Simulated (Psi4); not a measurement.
C₂H₁₀Al₂, singlet, at a GFN2-xTB geometry (such geometries of metal compounds can be far from the true shape); Psi4 with B3LYP5/6-31G*.

The Psi4 input:
```
memory 2 GB

molecule {
0 1
  Al    1.28736537   -0.01642584    0.22825477
  Al   -1.29083694    0.01525372    0.20781473
  C     0.02296813    1.65687461   -0.32912975
  H     0.89539828    2.29703449   -0.10511443
  H    -0.83691170    2.31832018   -0.11884823
  H     0.03035899    1.54625732   -1.43281829
  H     1.69750573   -0.02562045    1.72313156
  H     2.40877121   -0.02718069   -0.84858799
  C    -0.01765425   -1.65508046   -0.33835543
  H    -0.89351296   -2.29639794   -0.13170284
  H     0.83879701   -2.31768363   -0.11796905
  H    -0.00747711   -1.53853160   -1.44141118
  H    -1.72472561    0.01643009    1.69600003
  H    -2.39495672    0.03184494   -0.88667205
}

set basis 6-31g*
set scf_type pk
set puream true
set d_convergence 1e-8
set dft_radial_points 99
set dft_spherical_points 590

energy('b3lyp5')
print_variables()
```

What does Psi4 print? Leave out banner, timings and long lists.


```
   => Loading Basis Set <=

    Name: 6-31G*
    Role: ORBITAL
    Keyword: BASIS

         ---------------------------------------------------------
                                   SCF
               by Justin Turney, Rob Parrish, Andy Simmonett
                          and Daniel G. A. Smith
                              RKS Reference
         ---------------------------------------------------------

  ==> Geometry <==

    Molecular point group: c1
    Full point group: C1

    Geometry (in Angstrom), charge = 0, multiplicity = 1:

       Center              X                  Y                   Z               Mass
    ------------   -----------------  -----------------  -----------------  -----------------
         AL           1.287553360811    -0.016362368764     0.204640966652    26.981538530000
         AL          -1.290648949189     0.015317191236     0.184200926652    26.981538530000
         C            0.023156120811     1.656938081236    -0.352743553348    12.000000000000
         H            0.895586270811     2.297097961236    -0.128728233348     1.007825032230
         H           -0.836723709189     2.318383651236    -0.142462033348     1.007825032230
         H            0.030546980811     1.546320791236    -1.456432093348     1.007825032230
         H            1.697693720811    -0.025556978764     1.699517756652     1.007825032230
         H            2.408959200811    -0.027117218764    -0.872201793348     1.007825032230
         C           -0.017466259189    -1.655016988764    -0.361969233348    12.000000000000
         H           -0.893324969189    -2.296334468764    -0.155316643348     1.007825032230
         H            0.838985000811    -2.317620158764    -0.141582853348     1.007825032230
         H           -0.007289119189    -1.538468128764    -1.465024983348     1.007825032230
         H           -1.724537619189     0.016493561236     1.672386226652     1.007825032230
         H           -2.394768729189     0.031908411236    -0.910285853348     1.007825032230

  Running in c1 symmetry.

  Rotational constants: A =      0.15479  B =      0.13266  C =      0.08331 [cm^-1]
  Rotational constants: A =   4640.56085  B =   3977.13639  C =   2497.68525 [MHz]
  Nuclear repulsion =  210.896521508246337

  Charge       = 0
  Multiplicity = 1
  Electrons    = 48
  Nalpha       = 24
  Nbeta        = 24

  ==> Algorithm <==

  SCF Algorithm Type is PK.
  DIIS enabled.
  MOM disabled.
  Fractional occupation disabled.
[...]
   @RKS iter   5:  -566.89783378364598   -6.74018e-05   2.45464e-05 DIIS
   @RKS iter   6:  -566.89783691179298   -3.12815e-06   3.59393e-06 DIIS
   @RKS iter   7:  -566.89783697780831   -6.60153e-08   7.53306e-07 DIIS
   @RKS iter   8:  -566.89783698071756   -2.90925e-09   1.41802e-07 DIIS
   @RKS iter   9:  -566.89783698081237   -9.48148e-11   1.23203e-08 DIIS
   @RKS iter  10:  -566.89783698081260   -2.27374e-13   1.21119e-09 DIIS
  Energy and wave function converged.

  ==> Post-Iterations <==

   Electrons on quadrature grid:
      Ntotal   =   47.9999913820 ; deviation = -8.618e-06

    Orbital Energies [Eh]
    ---------------------

    Doubly Occupied:

[...]
    Virtual:

[...]
    Final Occupation by Irrep:
              A
    DOCC [    24 ]
    NA   [    24 ]
    NB   [    24 ]

  @RKS Final Energy:  -566.89783698081260

   => Energetics <=

    Nuclear Repulsion Energy =            210.8965215082463374
    One-Electron Energy =               -1201.9203733569188444
    Two-Electron Energy =                 465.8740508094662687
    DFT Exchange-Correlation Energy =     -41.7480359416064672
    Empirical Dispersion Energy =           0.0000000000000000
    VV10 Nonlocal Energy =                  0.0000000000000000
    Total Energy =                       -566.8978369808127127

Computation Completed

Properties will be evaluated at   0.000000,   0.000000,   0.000000 [a0]

Properties computed using the SCF density matrix

 Multipole Moments:

 ------------------------------------------------------------------------------------
     Multipole            Electronic (a.u.)      Nuclear  (a.u.)        Total (a.u.)
 ------------------------------------------------------------------------------------

 L = 1.  Multiply by 2.5417464519 to convert [e a0] to [Debye]
 Dipole X            :         -0.0130413            0.0170520            0.0040107
 Dipole Y            :         -0.0044032            0.0057574            0.0013541
 Dipole Z            :          1.6381438           -2.1419339           -0.5037901
 Magnitude           :                                                    0.5038079

 ------------------------------------------------------------------------------------

  Variable Map:
  ----------------------------------------------------------------------------
[...]
  Array Variable Map:
  ----------------------------------------------------------------------------
[...]
[...]
```
